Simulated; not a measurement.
Results of a calculation; reference values are marked as such.
Q: Successive ionisation energies (eV) of one element, from differences of total energies of ions in their ground configurations, starting at charge 66: 7707.1, 7921.7, 8094.3, 8267.7, 8441.7, 8616.1, 9468.6, 9622.6, 9773.9, 9973.3, 10130.3, 10284.4, 11377.9, 11550.8, 25008, 25426, 25835, 26390, 26818, 27238, 30762, 31200. Level of theory: scalar-relativistic Kohn-Sham, PBEsol, spin-polarised, spherical densities, finite nucleus; open shells are filled with parallel spins first (spin-orbit coupling, left out, can overturn this in heavy ions); Fermi nuclear charge, rms radius 5.7848 fm (a radial shooting solver on a logarithmic mesh with Libxc functionals). Which element is it?

A: Thorium (Z = 90). The first species listed is Th66+ in [Ar] 3d6, the last Th87+ in [He] 2s1.

Timing: 23 timed runs behind this took 0.04 to 0.13 s of wall time each (median 0.1 s), on one thread (processor not recorded).
